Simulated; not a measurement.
All-electron atom: Zn3+ in [Ar] 3d9. Method: scalar-relativistic Kohn-Sham, PBE, spin-polarised, spherical densities, finite nucleus; open shells are filled with parallel spins first; Fermi nuclear charge, rms radius 3.9283 fm; computed with a radial shooting solver on a logarithmic mesh with Libxc functionals.

Local quantities along the radius. ELF = 1/(1 + alpha^2) is the electron localisation function; alpha = (tau - tau_W)/tau_unif compares the Pauli kinetic energy density with that of the uniform gas (summed over spins). tau is taken from the large components.

| r (bohr) | ELF | alpha |
|---|---|---|
| 0.001676 | 1.000 | 0.01758 |
| 0.002183 | 1.000 | 0.01768 |
| 0.002842 | 1.000 | 0.01815 |
| 0.003672 | 1.000 | 0.01903 |
| 0.004781 | 1.000 | 0.02053 |
| 0.006225 | 0.999 | 0.02289 |
| 0.008106 | 0.999 | 0.02658 |
| 0.01056 | 0.999 | 0.03247 |
| 0.01363 | 0.998 | 0.04192 |
| 0.01775 | 0.997 | 0.05907 |
| 0.02312 | 0.992 | 0.09216 |
| 0.0301 | 0.974 | 0.1626 |
| 0.0392 | 0.904 | 0.3265 |
| 0.05063 | 0.675 | 0.6938 |
| 0.06593 | 0.360 | 1.333 |
| 0.08585 | 0.300 | 1.529 |
| 0.1118 | 0.516 | 0.9678 |
| 0.1444 | 0.751 | 0.5758 |
| 0.188 | 0.801 | 0.4989 |
| 0.2448 | 0.585 | 0.8421 |
| 0.3188 | 0.228 | 1.842 |
| 0.4151 | 0.353 | 1.354 |
| 0.5363 | 0.692 | 0.6667 |
| 0.6983 | 0.773 | 0.5412 |
| 0.9093 | 0.676 | 0.6918 |
| 1.184 | 0.410 | 1.200 |
| 1.542 | 0.141 | 2.471 |
| 1.991 | 0.033 | 5.446 |
| 2.593 | 0.005 | 14.87 |
| 3.377 | 0.000 | 60.86 |
| 4.397 | 0.000 | 452.1 |

On this mesh the ELF has minima near r = 0.076, 0.36 bohr, which separate the shells, and maxima near 0.17 (0.80), 0.70 (0.77).

The calculation behind this took 0.21 s (wall time) on one thread (processor not recorded).
